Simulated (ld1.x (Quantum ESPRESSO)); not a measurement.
Building the ultrasoft potential for U (PW91, fully relativistic).

* Element: uranium (U)
* Generator: ld1.x (Quantum ESPRESSO) 7.5
* Type: ultrasoft
* Functional: PW91
* Relativity: fully relativistic
* Frozen core: [Xe] 4f14 5d10
* Valence charge: 14
* Reference configuration: 5f3 6s2 6p6 6d1 7s1 7p0 (charge +1)
* Partial waves: 6s (bound): rcut 2.25, rcutus 2.85 bohr; 7s (bound): rcut 2.25, rcutus 2.85 bohr; 6p (bound): rcut 2.30, rcutus 2.95 bohr; 7p (bound, empty): rcut 2.30, rcutus 2.95 bohr; 6d (bound): rcut 2.50, rcutus 3.05 bohr; 6d channel at 0.85 Ry: rcut 2.50, rcutus 3.05 bohr; 5f (bound): rcut 0.85, rcutus 1.10 bohr; 5f channel at -0.2 Ry: rcut 0.85, rcutus 1.10 bohr
* Local potential: all-electron potential smoothed inside 2.90 bohr (lloc = -1)
* Core correction: none
* Augmentation charge: PSQ, inside the norm-conserving radii

Open shells are filled in proportion to 2j + 1 (rel_dist='average').

What the tests gave:

```
Configuration tests                       : test run stopped at test 6 of 7 (negative rho)
Lowest eigenvalue of the overlap operator : -2.64 (p1/2 channel); it is negative, so in a basis up to 400 Ry S is not positive definite and the file is unfit for use
Density cutoff estimated by the generator : 733 Ry
```

An occupied level of the Bessel-basis test differs from the generator's by 0.05 Ry, so cutoffs and ghosts were not judged. Its overlap operator is not positive definite in a basis up to 400 Ry (lowest eigenvalue p1/2 -2.64, p3/2 -0.32, d3/2 -0.77, d5/2 -0.24), so the file is unfit for use: the generalised eigenproblem breaks down once the basis is large enough, and its test numbers describe a broken file.

Generation and tests took about 9 s on one core of a shared server CPU.
